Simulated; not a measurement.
The numbers below are computed, except where a source is named.
Th+, configuration [Rn] 6d1 7s2. Code: a radial shooting solver on a logarithmic mesh with Libxc functionals. Model: non-relativistic Kohn-Sham, PBE, spin-unpolarised, spherical densities, point nucleus; relativity is left out, which matters for an element this heavy.

Normalised radial functions P(r) = r R(r), r in bohr:

r,5s,6p,7s
0.001997,0.1158,0.0027,0.0203
0.003227,0.1662,0.0068,0.0291
0.005215,0.2192,0.0162,0.0384
0.008427,0.2462,0.0364,0.0432
0.01362,0.1884,0.0742,0.0330
0.02201,-0.0185,0.1277,-0.0033
0.03529,-0.3124,0.1575,-0.0548
0.05702,-0.3445,0.0702,-0.0600
0.09216,0.2274,-0.1528,0.0407
0.1489,0.5096,-0.1681,0.0872
0.2407,-0.5161,0.2330,-0.0948
0.3859,-0.4437,0.1350,-0.0534
0.6236,1.1997,-0.4561,0.1979
1.008,0.9744,0.0921,-0.1254
1.629,0.1486,0.8576,-0.2427
2.632,0.0035,0.5117,0.3632
4.22,0.0000,0.0863,0.5660
6.819,0.0000,0.0028,0.1984
11.02,0.0000,0.0000,0.0142

5s: eigenvalue -233.71 eV, 4 radial nodes at r = 0.0213, 0.0792, 0.196, 0.439 bohr, <r> = 0.785 bohr, 90 % of the charge inside 1.11 bohr. 6p: eigenvalue -30.501 eV, 4 radial nodes at r = 0.0674, 0.186, 0.426, 0.966 bohr, <r> = 1.91 bohr, 90 % of the charge inside 2.73 bohr. 7s: eigenvalue -8.960 eV, 6 radial nodes at r = 0.0213, 0.0789, 0.194, 0.419, 0.890, 2.02 bohr, <r> = 4.12 bohr, 90 % of the charge inside 5.84 bohr.

Cost: the run behind this took 0.18 s (wall time) on one thread (processor not recorded).
